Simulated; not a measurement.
Reaction (ligand exchange at the Si–C bond): `OC(F)[SiH3]` + `N=C[O][AlH2]` → `[AlH2][O]/C=N\[SiH3]` + `OCF`

Program: an electronic-structure code. Geometries: PBE0-D4/def2-TZVP. ΔE: electronic, gas phase. CCSD(T)/CBS is the MP2 limit (def2-TZVPP, def2-QZVPP) plus CCSD(T) − MP2 in def2-TZVPP, frozen cores. One conformer a species, not always the lowest.

```tsv
species	CCSD(T)/CBS(def2) energy (Eh)
`OC(F)[SiH3]`	-505.08050
`N=C[O][AlH2]`	-412.36340
`[AlH2][O]/C=N\[SiH3]`	-702.66019
`OCF`	-214.81254
```

Work out ΔE.

ΔE = (-702.66019) + (-214.81254) − (-505.08050) − (-412.36340) = -0.02883 Eh = -75.7 kJ/mol.

Largest T1 diagnostic among the species: 0.015.

From PBE to PBE0 (25 % exact exchange), in def2-TZVPP and without D4, ΔE moves by −5.7 kJ/mol. In def2-TZVPP, CCSD(T) changes the Hartree–Fock value by +11.5 kJ/mol (the triples alone add +0.8 kJ/mol) and MP2 changes it by +4.3 kJ/mol.

Wall times of runs on species here: PBE0-D4/def2-TZVP vibrational analysis (3 runs), 24 s to 2.2 min each. They ran on 2 threads of Arm Neoverse V1 (where recorded). Some shared hosts; development build.
